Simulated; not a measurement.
One group Y is varied and pulled off as a radical: Y-Sb(OH)2. All species are isolated molecules in the gas phase. Each species was relaxed from one start; no search for lower structures was made at this level. In the def2 sets, heavy atoms carry core potentials. Strings in code marks are SMILES.

The numbers are results of PBE-D3(BJ)/def2-TZVP // B3LYP-D3(BJ)/def2-SVP, not measurements.

A: Y = allyl (`C(=C)[CH2][Sb]([OH])[OH]`)
B: Y = methyl (`[OH][Sb]([CH3])[OH]` (O–Sb–O–H torsion -90°, O–Sb–O–H torsion -51°))
C: Y = but-3-enyl (`C(=C)C[CH2][Sb]([OH])[OH]`)
D: Y = tert-butyl (`C[C](C)(C)[Sb]([OH])[OH]`)

Q: A design calls for the lowest LUMO in this set. Which member fits?

A: A (-1.80 eV); next is C (-1.63 eV).
